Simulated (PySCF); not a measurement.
H4Cl2Ga2, singlet, at a GFN2-xTB geometry (such geometries of metal compounds can be far from the true shape).

Input for PySCF:
```python
from pyscf import gto, scf

mol = gto.M(
    atom='''
Ga    1.628237   -0.000363   -0.006191
Ga   -1.628237    0.000363    0.006191
Cl    0.000328    1.601139   -0.007613
H     2.365932    0.005961    1.355744
H     2.355551   -0.007014   -1.373697
Cl   -0.000328   -1.601139    0.007613
H    -2.355551    0.007014    1.373697
H    -2.365932   -0.005961   -1.355744
''',
    basis='6-311g**',
    charge=0,
    spin=0,
    verbose=4,
)

mf = scf.RHF(mol)
mf = mf.density_fit(auxbasis='def2-universal-jkfit')
mf.kernel()
```

**Question.** What does this run give for the HOMO energy, total energy, Mulliken (on the basis functions themselves) charges in atom order, HOMO-LUMO gap, dipole moment, number of basis functions?

**Answer.** 
```yaml
HOMO energy: -11.41 eV
total_energy: -4767.8613 Eh
Mulliken (on the basis functions themselves) charges in atom order: Ga1 0.57, Ga2 0.57, Cl3 -0.27, H4 -0.15, H5 -0.15, Cl6 -0.27, H7 -0.15, H8 -0.15
HOMO-LUMO gap: 13.06 eV
dipole_moment: 0.00 D
number_of_basis_functions: 164
```
